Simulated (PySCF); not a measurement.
These 5 structures share the formula C6H8F3P. Method used: PBE0-D3(BJ)/def2-SVP geometry optimisation, gas phase (PySCF). Energies are electronic, without zero-point or thermal terms, for one conformer each. No frequencies were run at this level. Point groups hold within 0.08 Å.

Question: Rank from lowest to highest electronic energy at this level (kcal/mol).
A. `[CH3:1][C:2]1=[CH:3][P:4]1[CH2:5][CH2:6][C:7]([F:8])([F:9])[F:10]` with C3–P4–C5–C6 66°, P4–C5–C6–C7 179°
B. `[CH2:1]=[P@@:2]1([C:3]([F:4])=[C:5]([F:6])[F:7])[CH2:8][C@H:9]1[CH3:10]` with C1–P2–C3–F4 98°
C. `[CH3:1][C:2]1=[CH:3][CH2:4][CH2:5][P:6]1[C:7]([F:8])([F:9])[F:10]` with C2–C3–C4–C5 -13°, C3–C4–C5–P6 17°, C4–C5–P6–C7 84°, C1–C2–P6–C5 -173°
D. `CC1=CCP(C(F)(F)F)C1`
E. `[CH3:1][CH:2]([CH3:3])[C:4]1=[CH:5][P:6]1[C:7]([F:8])([F:9])[F:10]` with C1–C2–C4–C5 0°

Answer: D (0.0), C (0.8), A (27.4), E (36.1), B (91.6).

As drawn, the highest has a three-membered ring, which the lowest lacks. Neighbours under 2.5 kcal/mol apart (CC1=CCP(C(F)(F)F)C1 and CC1=CCCP1C(F)(F)F) can change places with a better method, another conformer or zero-point energy.

```
                      SMILES      E (Eh)  E rel (kcal/mol)  dipole (D)  point group       A, B, C (MHz)
         CC1=CCP(C(F)(F)F)C1  -873.15834               0.0        2.62           C1  1979, 830.3, 772.1
           CC1=CCCP1C(F)(F)F  -873.15700               0.8        2.55           C1   1594, 1062, 848.7
           CC1=CP1CCC(F)(F)F  -873.11461              27.4        2.82           C1  2466, 476.9, 462.1
         CC(C)C1=CP1C(F)(F)F  -873.10088              36.1        3.10           C1  2081, 651.7, 650.6
C=[P@@]1(C(F)=C(F)F)C[C@H]1C  -873.01237              91.6        2.19           C1  1756, 742.1, 680.5
```

How do the relative energies change in single points at PBE0/pcSseg-1 (no added dispersion term) on the same geometries?

```tsv
SMILES	PBE0-D3(BJ)/def2-SVP (kcal/mol)	PBE0/pcSseg-1 (kcal/mol)	shift
CC1=CCP(C(F)(F)F)C1	0.0	0.0	0.0
CC1=CCCP1C(F)(F)F	0.8	0.9	+0.1
CC1=CP1CCC(F)(F)F	27.4	26.7	-0.7
CC(C)C1=CP1C(F)(F)F	36.1	34.4	-1.7
C=[P@@]1(C(F)=C(F)F)C[C@H]1C	91.6	90.5	-1.1
```

Each column counts from its own lowest isomer. The order is unchanged; the largest shift is 1.7 kcal/mol.

As an exercise, what shares would exp(−E/RT) give at 2000 K from these electronic energies alone (no entropy, no degeneracies)?

RT = 3.974 kcal/mol: CC1=CCP(C(F)(F)F)C1 55.2 %, CC1=CCCP1C(F)(F)F 44.7 %, CC1=CP1CCC(F)(F)F 0.1 %, CC(C)C1=CP1C(F)(F)F under 0.1 %, C=[P@@]1(C(F)=C(F)F)C[C@H]1C under 0.1 %.

Wall time of the runs with 18 atoms in the input: PBE0/pcSseg-1 NMR shielding (5 runs), 43 to 74 s each; PBE0-D3(BJ)/def2-SVP geometry optimisation (5 runs), 81 s to 8.5 min each. They ran on one thread of various Arm Neoverse processors. Each time covers all that its run computed. The hosts were shared with other jobs.
